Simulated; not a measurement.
Values are calculated unless marked as measured or tabulated.
P I, configuration [Ne] 3s2 3p2 4f1 (not the ground configuration).

Code: a radial shooting solver on a logarithmic mesh with Libxc functionals. Model: Dirac Kohn-Sham, PBE, spin-unpolarised, spherical densities, point nucleus; open shells fill j = l - 1/2 first.

Energy parts (hartree):
part                      energy
total                 -341.58189
kinetic                342.85760
electron-nucleus      -810.69108
Hartree                149.00151
exchange-correlation   -22.74993

Orbitals (lengths in bohr, moments of r in powers of bohr; <r^-3> diverges for s and p1/2):
| orbital | occ. | eigenvalue (hartree) | <r^-3> | <1/r> |
|---|---|---|---|---|
| 1s1/2 | 2 | -76.91920 | - | 14.65 |
| 2s1/2 | 2 | -6.71968 | - | 2.825 |
| 2p1/2 | 2 | -4.92388 | - | 2.723 |
| 2p3/2 | 4 | -4.89014 | 62.94 | 2.706 |
| 3s1/2 | 2 | -0.79194 | - | 0.7506 |
| 3p1/2 | 2 | -0.46030 | - | 0.6307 |
| 3p3/2 | 0 | -0.45789 | 4.544 | 0.6283 |
| 4s1/2 | 0 | -0.12430 | - | 0.2461 |
| 3d3/2 | 0 | -0.08203 | 0.09992 | 0.3217 |
| 3d5/2 | 0 | -0.08199 | 0.09967 | 0.3216 |
| 4p1/2 | 0 | -0.07014 | - | 0.1754 |
| 4p3/2 | 0 | -0.06992 | 0.4217 | 0.1748 |
| 4f5/2 | 1 | -0.01598 | 0.0003682 | 0.06322 |
| 4f7/2 | 0 | -0.01598 | 0.0003682 | 0.06322 |

The highest occupied level is 4f5/2 at -0.435 eV. The configuration is held as typed, so some empty levels lie below it. The density falls to 0.001 e/bohr^3 at r = 3.84 bohr.

The calculation behind this took 0.18 s (wall time) on one thread of Intel Xeon Platinum 8259CL. The host was shared with other jobs.
